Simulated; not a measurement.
Consider the redistribution: `N[BH][Al]([Cl])[Cl]` + `CN(C)[SiH3]` → `[SiH3][Al]([Cl])[Cl]` + `CN(C)BN`.

Isolated molecules relaxed with PBE0-D4/def2-TZVP; ΔE leaves out vibrations. CCSD(T)/CBS adds triple-zeta CCSD(T) − MP2 to the extrapolated MP2 energy (def2 sets, frozen cores). Functionals use def2-TZVPP. B3LYP here is the variant with VWN-RPA as its local correlation; programs differ in this. HSE06 is defined as in plane-wave codes. Each species was taken in one conformer, which may not be the lowest.

`N[BH][Al]([Cl])[Cl]`:

Cartesian coordinates in Å:
```
N -0.726 -1.271 0.365
B -0.809 -0.036 -0.254
Al 0.942 1.153 -0.236
Cl 1.191 3.061 -1.068
Cl 2.645 0.351 0.721
H 0.110 -1.617 0.810
H -1.499 -1.917 0.414
H -1.852 0.276 -0.753
```

`CN(C)[SiH3]`:

```xyz
13

C    -0.850   -1.175   -0.248
N    -0.116    0.063   -0.169
C     1.025    0.116   -1.049
Si   -0.195    1.050    1.235
H    -0.250   -2.046    0.056
H    -1.192   -1.353   -1.275
H    -1.734   -1.137    0.394
H     0.713   -0.041   -2.090
H     1.781   -0.648   -0.813
H     1.507    1.095   -0.992
H     0.626    0.579    2.395
H    -1.611    1.092    1.686
H     0.295    2.405    0.870
```

`[SiH3][Al]([Cl])[Cl]`:

```xyz
7

Si    0.458    0.853   -0.593
Al   -0.521   -0.987    0.661
Cl   -1.301   -0.681    2.577
Cl   -0.623   -2.930   -0.104
H     0.938    0.398   -1.925
H    -0.555    1.926   -0.783
H     1.604    1.420    0.168
```

`CN(C)BN`:

Z-matrix (Å, degrees):
```
C
N 1 1.437
H 1 1.098 2 111.3
H 1 1.090 2 111.4 3 120.0
H 1 1.098 2 111.4 3 -119.8
C 2 1.439 1 113.2 3 59.2
B 2 1.411 1 124.8 3 -121.1
H 6 1.099 2 111.4 1 -59.8
H 6 1.089 2 109.9 1 -179.9
H 6 1.099 2 111.5 1 60.0
N 7 1.411 2 124.4 1 0.0
H 7 1.200 2 117.8 1 180.0
H 11 1.004 7 125.6 2 -0.2
H 11 1.003 7 121.0 2 179.9
```

```
             level  ΔE (kJ/mol)  difference from CCSD(T)/CBS
       LDA (SPW92)        -97.3                        -17.4
            PBE-D4        -87.4                         -7.5
         revPBE-D4        -82.6                         -2.7
           BLYP-D4        -78.4                          1.5
         r2SCAN-D4        -86.0                         -6.1
            B97M-V        -86.2                         -6.3
           PBE0-D4        -87.4                         -7.5
          B3LYP-D4        -80.0                         -0.1
        r2SCANh-D4        -86.1                         -6.2
        r2SCAN0-D4        -86.3                         -6.4
      CAM-B3LYP-D4        -80.6                         -0.7
           ωB97X-V        -79.4                          0.5
           ωB97M-V        -76.4                          3.5
            B2PLYP        -80.0                         -0.1
          PBE-QIDH        -84.5                         -4.6
               PBE        -88.9                         -9.0
            revPBE        -86.1                         -6.2
              BLYP        -81.8                         -1.9
            r2SCAN        -86.3                         -6.4
              PBE0        -88.6                         -8.7
             B3LYP        -82.5                         -2.6
           r2SCANh        -86.4                         -6.5
           r2SCAN0        -86.6                         -6.7
             HSE06        -88.7                         -8.8
         CAM-B3LYP        -81.8                         -1.9
           LC-ωPBE        -84.1                         -4.2
RPA@PBE/def2-TZVPP        -73.0                          6.9
       HF/def2-SVP        -84.8                         -4.9
      MP2/def2-SVP        -85.3                         -5.4
     CCSD/def2-SVP        -86.1                         -6.2
  CCSD(T)/def2-SVP        -86.1                         -6.2
     HF/def2-TZVPP        -78.2                          1.7
    MP2/def2-TZVPP        -77.1                          2.8
SCS-MP2/def2-TZVPP        -74.0                          5.9
     HF/def2-QZVPP        -77.9                          2.0
    MP2/def2-QZVPP        -77.3                          2.6
SCS-MP2/def2-QZVPP        -74.3                          5.6
      HF/CBS(def2)        -77.9                          2.0
     MP2/CBS(def2)        -77.6                          2.3
    CCSD/CBS(def2)        -79.9                          0.0
       CCSD(T)/CBS        -79.9                            0
```

Largest T1 diagnostic among the species: 0.012.

At CCSD(T), def2-SVP lies −6.2 kJ/mol from the extrapolated value and def2-TZVPP +0.5 kJ/mol. Leaving LDA and LC-ωPBE aside and taking each functional with its dispersion term where it has one, the values, not all of them listed here, spread over 11.1 kJ/mol, from HSE06-D4 to ωB97M-V. LDA lies −8.3 kJ/mol from PBE without D4.

CCSD(T)/CBS has its own doubt, a few kJ/mol and more with outer-core shells, so smaller differences from it don't rank the levels.

Wall-clock times of runs on species here (7 to 14 atoms): revPBE-D4/def2-TZVPP single point (4 runs), 1.3 to 4.5 s each; CCSD(T)/def2-SVP single point (4 runs), 2.5 to 7 s each; HSE06-D4/def2-TZVPP single point (2 runs), 3 to 8 s each; r2SCANh-D4/def2-TZVPP single point (4 runs), 3.1 to 13 s each; wB97M-V/def2-TZVPP single point (4 runs), 6.5 to 28 s each; PBE0-D4/def2-TZVP vibrational analysis (4 runs), 97 s to 3.5 min each. They ran on 2 to 4 threads of Arm Neoverse V2 or Intel Xeon Platinum 8581C (where recorded). Some hosts were shared, and the program was a development build.
